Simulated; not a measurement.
Input (B2GP-PLYP/def2-TZVPD):

Input:
```yaml
crystal:
  periodic: [false, false, false]
  atoms:
    - {symbol: Pb, position_ang: [0.02086656, 0.01693308, 1.04302313]}
    - {symbol: I, position_ang: [1.18065540, -2.06159459, -0.79755337]}
    - {symbol: I, position_ang: [-1.21293952, 2.03539625, -0.81618054]}
basis:
  gaussian:
    orbitals: def2-TZVPD
hamiltonian:
  xc: {name: B2GP-PLYP}
total_charge: -1
magnetization: {spin_polarized: true, initial_magnetization: 1}
correlation: {electrons: outside_noble_gas}
```

End of the output:

```
WARN dft: RAYON_NUM_THREADS=1 ignored (pool sized by the plan → 1); use --threads N
Functional definition: B2GP-PLYP
integrals: 0.35 GiB planned
1613 factors; integrals over basis functions are off by at most 2.4e-4 eV
mean field: 1.54 GiB planned
mean field evaluation 1: about -21420.8289 eV, gradient 9.3e0 eV
mean field evaluation 2: about -21420.8350 eV, gradient 9.3e0 eV
mean field evaluation 4: about -21421.3858 eV, gradient 1.1e0 eV
mean field evaluation 8: about -21421.4026 eV, gradient 6.1e-2 eV
mean field evaluation 16: about -21421.4027 eV, gradient 9.1e-4 eV
mean field -21421.40272387 eV, -787.2220301539 hartree, gradient 9.8e-6 eV, S^2 0.755678; 2 other end points of the search recorded, 0 dependent functions left out
27 core orbitals not correlated
reference -21421.40283615 eV, -787.2220342803 hartree; 10, 9 occupied and 137, 138 virtual orbitals, 1613 factors
second order -10.92375894 eV of doubles, -0.00000000 eV of singles
Total energy: -21425.33538937 eV, -787.3665529455 hartree
```
